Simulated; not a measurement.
HBe, charge +1, singlet, at a GFN2-xTB geometry (such geometries of metal compounds can be far from the true shape) (a state made from the parent by changing its charge), atoms displaced at random by about 0.05 Å a coordinate. Base run: HF/3-21G.

Here is a job for the program.
Input:
```yaml
crystal:
  periodic: [false, false, false]
  atoms:
    - {symbol: Be, position_ang: [-0.00363996, 0.10369936, -0.26708740]}
    - {symbol: H, position_ang: [-0.02892006, 0.01498355, 1.13836596]}
basis:
  gaussian:
    orbitals: 3-21G.json
hamiltonian:
  xc: hf
total_charge: 1
relax: {}
```
The basis file holds 3-21G in the JSON format of the Basis Set Exchange.

Variants of this job, named by their change:

```
change                          ΔE vs base (µEh)  optimiser steps
------------------------------  ----------------  ---------------
base                                         0.0                3
relax = max_displacement: 0.02               0.1                4
relax = f_tol: 0.05                          0.8                2
relax = f_tol: 0.0005                        0.0                4
relax = escape_saddle: false                 0.0                3
relax = f_tol: 0.002                         0.0                3
relax = f_tol: 0.1                           0.8                2
```
